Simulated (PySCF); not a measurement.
Cartesian coordinates in Å; atom numbers follow the order of the lines, from 1:
```xyz
29

Ti    0.0934    0.0017   -1.6547
C    -1.5279   -2.2424    0.3685
C    -0.6955   -1.0092    0.3058
C     0.7275   -0.9534    0.3595
C     1.6450   -2.1299    0.3568
C     1.1146    0.4198    0.4092
C     2.5009    0.9399    0.5748
C    -0.0667    1.2104    0.3434
C    -0.1242    2.6985    0.4044
C    -1.1852    0.3268    0.2629
C    -2.6193    0.7259    0.1738
H    -1.7750   -2.4690    1.4192
H    -1.0025   -3.1087   -0.0533
H    -2.4683   -2.1259   -0.1857
H     2.6306   -1.8642   -0.0473
H     1.2426   -2.9443   -0.2622
H     1.7874   -2.5212    1.3777
H     2.6261    1.9183    0.0919
H     2.7316    1.0593    1.6465
H     3.2429    0.2594    0.1379
H     0.7630    3.1569   -0.0531
H    -0.1737    3.0335    1.4540
H    -1.0051    3.0876   -0.1217
H    -2.7312    1.7003   -0.3192
H    -3.0677    0.7947    1.1788
H    -3.2021   -0.0057   -0.4030
Cl    2.1553   -0.0055   -2.4651
Cl   -0.8772    1.7396   -2.6289
Cl   -0.8587   -1.7353   -2.6405
```

Theory: geometry: PBE0-D3(BJ)/def2-SVP, B3LYP/pcSseg-1 (pcSseg-2 on Ti) with gauge-including orbitals, in PySCF 2.14 (gas phase, single conformer, non-relativistic, rapidly exchanging positions averaged).

Scale: $^{13}$C (σref 179.24) and $^{1}$H (σref 31.38) against TMS; $^{49}$Ti (σref -1001.30) vs TiCl4; $^{35}$Cl (σref 930.46) vs HCl (reference shieldings calculated alike).

| atoms | nucleus | count | δ (ppm) |
| --- | --- | --- | --- |
| C2/C5/C7/C9/C11 | $^{13}$C | 5 | 16.3 |
| H12/H13/H14/H15/H16/H17/H18/H19/H20/H21/H22/H23/H24/H25/H26 | $^{1}$H | 15 | ? |
| C3/C4/C6/C8/C10 | $^{13}$C | 5 | 138.7 |
| Cl27/Cl28/Cl29 | $^{35}$Cl | 3 | ? |
| Ti1 | $^{49}$Ti | 1 | -279 |

**Question.** Complete the table.

**Answer.** 
- H12/H13/H14/H15/H16/H17/H18/H19/H20/H21/H22/H23/H24/H25/H26: 2.25 ppm, hydrogen on a carbon bonded to C
- Cl27/Cl28/Cl29: 690 ppm, chlorine bonded to Ti

Shifts are as computed, not scaled to solution data. Of 1313 compounds with measured shifts, 239 miss one by over three times the rms of a fit or turn the order of signals round; such compounds aren't used in these exercises.

Cost: the B3LYP/pcSseg-1 Ti:pcSseg-2 NMR shielding run behind this (29 atoms in its input) took 1.9 min (wall time) on 2 threads of Intel Xeon 6975P-C, with a peak memory of 3.3 GiB. The host was shared with other jobs, which can slow a run.
